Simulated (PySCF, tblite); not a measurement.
Isomers of C4H13OPSi, one GFN2-xTB conformer each. Single-point energies are computed at PBE0/pcSseg-1 (PySCF, gas phase, no added dispersion term), electronic only.

| SMILES | GFN2-xTB relative energy (kcal/mol) |
| --- | --- |
| COCP(C)C[SiH3] | 47.1 |
| CC[P@](C)(=O)C[SiH3] | 0.0 |

Conformers: `[CH3:1][O:2][CH2:3][P:4]([CH3:5])[CH2:6][SiH3:7]` with C1–O2–C3–P4 -73°, O2–C3–P4–C5 -170°, C3–P4–C6–Si7 57°; `[CH3:1][CH2:2][P@:3]([CH3:4])(=[O:5])[CH2:6][SiH3:7]` with C1–C2–P3–C4 178°, C2–P3–C6–Si7 -174°.

Q: What does PBE0/pcSseg-1 give for the same structures?

A: 
```csv
SMILES,PBE0/pcSseg-1 E (Eh),PBE0/pcSseg-1 (kcal/mol),GFN2-xTB (kcal/mol),point group
CC[P@](C)(=O)C[SiH3],-865.76854,0.0,0.0,C1
COCP(C)C[SiH3],-865.70897,37.4,47.1,C1
```

Both levels put the same isomer lowest. As drawn, the lower has a P=O bond, which the higher lacks.

Q: Which frontier levels, dipoles and rotational constants go with these structures?

A: 
```json
{"SMILES": "CC[P@](C)(=O)C[SiH3]", "HOMO (eV, PBE0/pcSseg-1)": "-7.47", "LUMO (eV)": "0.57", "dipole (D)": "3.81", "A, B, C (MHz)": "2654, 1107, 985.1"}
{"SMILES": "COCP(C)C[SiH3]", "HOMO (eV, PBE0/pcSseg-1)": "-6.51", "LUMO (eV)": "0.88", "dipole (D)": "1.73", "A, B, C (MHz)": "1907, 1516, 968.7"}
```

Q: What happens when harmonic zero-point energies from GFN2-xTB frequencies are added?

A: 
| SMILES | ZPE (kcal/mol) | electronic (kcal/mol) | with ZPE (kcal/mol) |
| --- | --- | --- | --- |
| CC[P@](C)(=O)C[SiH3] | 98.5 | 0.0 | 0.0 |
| COCP(C)C[SiH3] | 98.6 | 37.4 | 37.4 |

The zero-point energies span 0.1 kcal/mol. The order is unchanged.

Wall time of the runs with 20 atoms in the input: PBE0/pcSseg-1 NMR shielding in PySCF (2 runs), 32 to 61 s each. They ran on one thread of Arm Neoverse N1 or Arm Neoverse V1. The times give a sense of scale. The hosts were shared, so the times are rough.
